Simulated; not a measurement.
The structure below was handed to an optimiser as a first guess. [hydrogen iodide]+, multiplicity 4.

```xyz
2

I      0.7787     0.0206    -0.0182
H     -0.7787    -0.0206     0.0182
```
Charge +1, spin multiplicity 4.

**Question.** Where does a relaxation with PBE/def2-TZVP with def2 ECPs, unrestricted take it?

**Answer.** After 9 energy evaluations the energy has fallen by 237.2 kJ/mol and it ends as separated I + H (closest contact I1···H2 3.9 Å, total charge +1). Against the intended bonding: No longer counted as bonds: I1–H2 (1.56 → 3.85 Å). The end point (C∞v): shallow minimum of a very loose contact (lowest mode 105 cm⁻¹).

Final geometry:
```xyz
2

I      1.9259     0.0509    -0.0450
H     -1.9259    -0.0509     0.0450
```

At this level the state lies 329.0 kJ/mol above the end found at multiplicity 2. At the end point <S²> = 3.75. Spin–orbit coupling is left out, which matters for heavy atoms. Which piece holds the charge and spin is not read from the run. Distances between the pieces and their soft modes are only loosely converged. Bonds are judged by distance (1.2 times the sum of covalent radii, 1.32 for bridging hydrogen, 1.5 where pieces are held stiffly; atoms across a flat four-ring of two O, N, S or halogen bridges, and doubly bridged s-block atoms, are not joined).
